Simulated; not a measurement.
Series GeEtX3: PBE0-D4/def2-TZVP single points on relaxed structures, gas phase. Binding counts from free atoms in the multiplicity of their measured ground term, without zero-point energy. The structures are stationary points that may keep the symmetry of their start.

| species | atoms | state | geometry | HOMO (eV) | LUMO (eV) | gap (eV) | binding per atom (eV) | point group (within 0.1 Å) |
| --- | --- | --- | --- | --- | --- | --- | --- | --- |
| GeEtBr3 (C2H5Br3Ge) | 11 | singlet | PBE-D4/def2-SVP | -8.39 | -2.03 | 6.37 | 3.54 | Cs |
| GeEt(OEt)3 (C8H20GeO3) | 32 | singlet | PBE-D4/def2-SVP | -7.60 | 0.62 | 8.22 | 4.08 | – |
| GeEt(NMe2)3 (C8H23GeN3) | 35 | singlet | r2SCAN-D4/def2-SVP | -5.66 | 0.74 | 6.40 | 3.94 | – |

The gap (eV) runs from 6.37 (GeEtBr3) to 8.22 (GeEt(OEt)3).

Run times: 8 of the runs behind this needed 3.4 to 92 s of wall time each (median 24 s), on 2 to 4 threads of various AMD EPYC and Arm Neoverse processors, plus one NVIDIA H100 GPU for 4 of the runs. Shared hosts and GPUs; development build.
